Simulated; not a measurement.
The numbers below are computed, except where a source is named.
Correlation energies from several functionals, in hartree. Species: Pd [Kr] 4d10; Rn [Rn]; Rf2+ [Rn] 5f14 7s2. Code: a radial shooting solver on a logarithmic mesh with Libxc functionals. Model: non-relativistic Kohn-Sham, LDA (Slater exchange, Perdew-Wang correlation), spin-polarised, spherical densities, point nucleus. Every spin shell is full or empty, so the densities are truly spherical. Functionals are evaluated on that one density, not self-consistently.

functional       Pd       Rn     Rf2+
PW92        -4.3410  -8.9914  -11.119
PBE         -2.4128  -5.3221  -6.6918
PBEsol      -2.7341  -5.9519  -7.4482
P86         -2.7336  -5.9812  -7.4923
OP (B88)    -2.2470  -4.5792  -5.6239
TPSS        -2.4146  -5.3197  -6.6892
revTPSS     -2.4454  -5.3654  -6.7366
SCAN        -2.4197  -5.3474  -6.7694
r2SCAN      -2.4333  -5.3677  -6.7722
B95         -2.9213  -6.6063  -8.3985

Timing: 3 timed runs behind this took 0.18 to 0.31 s of wall time each, on one thread (processor not recorded).
